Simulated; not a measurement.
Basis sets compared for GaMe2(NH2) (C2H8GaN). The state is a singlet with charge 0. Geometry r2SCAN-D4/def2-SVP. The program on 4 threads of Intel Xeon on a shared host; times are rough, and most runs start from earlier orbitals.

```
atom    x (Å)    y (Å)    z (Å)
 Ga1  -0.0989  -0.0767   0.0552
  C2   0.9994  -0.9132  -1.3421
  H3   0.6498  -1.9272  -1.5913
  H4   2.0504  -0.9846  -1.0154
  H5   0.9912  -0.3088  -2.2641
  C6   0.0883   1.7562   0.7366
  H7  -0.5973   1.9580   1.5743
  H8  -0.1231   2.4874  -0.0617
  H9   1.1187   1.9459   1.0798
 N10  -1.4154  -1.0970   0.7882
 H11  -1.6183  -2.0543   0.5196
 H12  -2.0448  -0.7857   1.5209
```

Binding counts from free atoms (Ga doublet, C triplet, H doublet, N quartet) in the same basis, without a counterpoise term.

| level | functions | energy (Eh) | HOMO (eV) | LUMO (eV) | binding per atom (eV) | wall time |
| --- | --- | --- | --- | --- | --- | --- |
| PBE-D4/def2-SVP | 114 | -2059.8379 | -5.44 | -0.40 | 3.66 | 2.6 s |
| PBE0-D4/def2-SVP | 114 | -2059.9029 | -6.82 | 0.39 | 3.62 | 4.3 s |

(1) Estimate the rows for PBE-D4/def2-TZVP, PBE0-D4/def2-TZVP (with forces).

## Answers

(1) 
```tsv
level	functions	energy (Eh)	HOMO (eV)	LUMO (eV)	binding per atom (eV)	wall time
PBE-D4/def2-TZVP	189	-2060.2447	-5.64	-0.57	3.65	3 s
PBE0-D4/def2-TZVP (with forces)	189	-2060.3038	-6.99	0.23	3.60	6.5 s
```
